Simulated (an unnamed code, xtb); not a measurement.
One start, two levels: Zn(Et)(SH), ligands placed rigidly round Zn1: bent 120.

```xyz
10

Zn    -0.3507    -1.4885     0.5526
C     -0.1271     0.4934     0.0594
C     -0.2364     0.7825    -1.4324
H      0.8460     0.8209     0.4209
H     -0.8795     1.0682     0.5962
H     -1.2134     0.5066    -1.8240
H      0.5249     0.2494    -2.0016
H     -0.0948     1.8501    -1.6099
S      0.1117    -2.2035     2.6995
H      1.4194    -2.0790     2.5393
```
Charge 0, spin multiplicity 1.

With GFN2-xTB in xtb 6.7.1 the first stationary point (minimum) lies 4.67 kcal/mol below the start; the intended bonds are there, in a shape that is bent, 145°; point group C1.

Question: What does PBE0/def2-TZVP, restricted as run in the unnamed code give from the same start?

Answer: The same connectivity: the first stationary point (minimum) lies 21.1 kcal/mol below the start; the intended bonds are there, in a shape that is linear; point group C1.
Bonds (Å): Zn1–C2 1.950, Zn1–S9 2.181, C2–C3 1.527, C2–H4 1.095, C2–H5 1.095, C3–H6 1.093, C3–H7 1.093, C3–H8 1.095, S9–H10 1.345; angles (°): C2–Zn1–S9 179.1, Zn1–C2–C3 115.7, Zn1–C2–H4 107.1, Zn1–C2–H5 107.0, C3–C2–H4 110.4, C3–C2–H5 110.4, H4–C2–H5 105.7, C2–C3–H6 112.0, C2–C3–H7 112.0, C2–C3–H8 111.4, H6–C3–H7 107.0, H6–C3–H8 107.0, H7–C3–H8 107.0, Zn1–S9–H10 92.8.  Bonds are judged by distance (1.2 times the sum of covalent radii, 1.32 for bridging hydrogen, 1.5 where pieces are held stiffly; atoms across a flat four-ring of two O, N, S or halogen bridges, and doubly bridged s-block atoms, are not joined).
